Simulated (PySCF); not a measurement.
Give a PBE0-D3(BJ)/def2-SVP geometry of MoCp(NO)2(CN), `N#[C][Mo-]1234(<-[N]#[O+])(<-[N]#[O+])<-[cH]5[cH]->1[cH]->2[cH-]->3[cH]->45`. (Singlet state.)

```
atom  x, y, z in Å
Mo1    0.0788    0.2187   -0.7268
C2     0.8139   -1.0311    1.1504
C3    -0.5914   -1.2094    1.0701
C4    -1.2158    0.0509    1.2547
C5    -0.1883    1.0206    1.4569
C6     1.0641    0.3529    1.3927
H7     1.5645   -1.8139    1.0502
H8    -1.1011   -2.1480    0.8588
H9    -2.2885    0.2396    1.2482
H10   -0.3384    2.0841    1.6397
H11    2.0434    0.8138    1.5174
N12    1.5873    0.3670   -1.7235
O13    2.6022    0.4937   -2.2607
N14   -0.7262    1.5875   -1.6029
O15   -1.2355    2.5177   -2.0611
C16   -0.7966   -1.3263   -1.8250
N17   -1.3009   -2.2185   -2.3790
```

Any rigid rotation of these coordinates is as good. Atoms count from 1 in this order. The 6 C–Mo bonds span 2.088 Å (Mo1–C16) to 2.391 Å (Mo1–C3), a spread of 0.303 Å. Mo1 (molybdenum bonded to 6 C and 2 N) has angles from 34.6° to 156.7°.

Bonds between heavy atoms (Å): Mo1–C2 2.372, Mo1–C3 2.391, Mo1–C4 2.373, Mo1–C5 2.342, Mo1–C6 2.341, Mo1–N12 1.814, Mo1–N14 1.814, Mo1–C16 2.088, C2–C3 1.419, C2–C6 1.427, C3–C4 1.419, C4–C5 1.427, C5–C6 1.421, N12–O13 1.155, N14–O15 1.155, C16–N17 1.165.

Theory: PBE0-D3(BJ)/def2-SVP geometry optimisation, gas phase, def2 core potentials past Kr in PySCF 2.14.0.

Point group: Cs (tolerance 0.08 Å). No frequency check. Torsions: Mo1–C2–C3–Mo1 0°, Mo1–C2–C6–Mo1 0°, Mo1–C3–C4–Mo1 0°, Mo1–C4–C5–Mo1 0°, Mo1–C5–C6–Mo1 0°.

Timing: the PBE0-D3(BJ)/def2-SVP geometry optimisation behind this (17 atoms in its input) took 9.3 min on one thread of Arm Neoverse V2, with a peak memory of 1.1 GiB. The host was shared with other jobs.
